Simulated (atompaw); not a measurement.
Pseudopotential generation for Nd (Z = 60): PAW (atompaw), PBEsol, scalar-relativistic.

- Element: neodymium
- Generator: atompaw 4.2.0.5
- Type: PAW
- Functional: PBEsol
- Relativity: scalar-relativistic
- Frozen core: [Kr] 4d10
- Valence charge: 14
- Reference configuration: 4f4 5s2 5p6 5d0 6s1.5 6p0.5
- Partial waves: 5s (bound): rc 2.75 bohr; 6s (bound): rc 3.00 bohr; 5p (bound): rc 2.95 bohr; 6p (bound): rc 3.00 bohr; 5d (bound, empty): rc 3.00 bohr; 5d channel at 4.2 Ry: rc 3.00 bohr; 4f (bound): rc 1.00 bohr; 4f channel at 4 Ry: rc 1.00 bohr
- Local potential: bessel scheme, radius 2.20 bohr
- Core correction: smooth core density matched at 2.85 bohr
- Augmentation charge: besselshape compensation charge, radius 2.95 bohr; PAW radius 3.00 bohr; waves and projectors: custom rrkj vanderbiltortho

All-electron outer shells of the reference configuration (PBEsol, scalar-relativistic, ld1.x):

```csv
shell,level (eV),outermost node (bohr),outermost maximum (bohr)
4p,-226.30,0.32,0.59
4d,-117.17,0.29,0.62
5s,-41.12,0.72,1.32
5p,-22.72,0.77,1.50
6s,-3.87,1.77,3.74
5d,-2.40,0.88,2.21
4f,-2.39,–,0.67
6p,-1.51,2.13,4.98
```

Question: Is a potential produced?

Answer: No. atompaw 4.2.0.5 stopped with "atompaw: The overlap operator has at least one negative eigenvalue!": the overlap operator built from these waves and projectors is not positive definite.

Cost: the atompaw run behind this lasted 24 s of wall time on one thread (processor not recorded).
